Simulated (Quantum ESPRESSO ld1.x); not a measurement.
The rhodium ion Rh28+, configuration [Ne] 3s2 3p5.

Method: scalar-relativistic Kohn-Sham, LDA (Slater exchange, Perdew-Wang correlation), spin-polarised, spherical densities, point nucleus; open shells are filled with parallel spins first; computed with ld1.x of Quantum ESPRESSO 7.5.

Energy parts (eV):
total: -115160.98
kinetic: 119766.72
electron-nucleus: -253057.37
Hartree: 20553.28
exchange-correlation: -2423.61

Orbitals (lengths in bohr, moments of r in powers of bohr; <r^-3> diverges for s and p1/2; r(90%) holds 90 % of the orbital's charge):
orbital  occ.  eigenvalue (eV)  <1/r>      <r>  <r^-3>  r(90%)
1s up       1         -24369.7  47.00  0.03266       -  0.0586
1s down     1         -24367.8  47.00  0.03266       -  0.0586
2s up       1         -4665.38  10.75   0.1407       -   0.217
2s down     1         -4663.72  10.75   0.1406       -   0.217
2p up       3         -4331.11  10.40   0.1224    3296   0.199
2p down     3         -4329.07  10.40   0.1224    3295   0.199
3s up       1         -1700.69  4.212   0.3510       -   0.510
3s down     1         -1696.07  4.209   0.3512       -   0.510
3p up       3         -1593.52  4.073   0.3416   768.0   0.506
3p down     2         -1588.83  4.070   0.3418   767.0   0.507

The highest occupied level is 3p down at -1588.8 eV. The density falls to 0.001 e/bohr^3 at r = 0.98 bohr. For comparison, the ionisation energy in NIST's Atomic Spectra Database is 1605 eV (semi-empirical). In exact Kohn-Sham theory the highest level is minus the ionisation energy, but local and semilocal functionals leave it too shallow, through self-interaction and a potential that decays too fast; potentials with the right tail come closer. Spin moment in Bohr magnetons: 1. Summed over all electrons, <r^2> = 1.112 bohr^2, which gives a Langevin (diamagnetic) susceptibility term of -0.881 x 10^-6 cm^3/mol.

The run behind this took 0.66 s of wall time on one thread (processor not recorded).
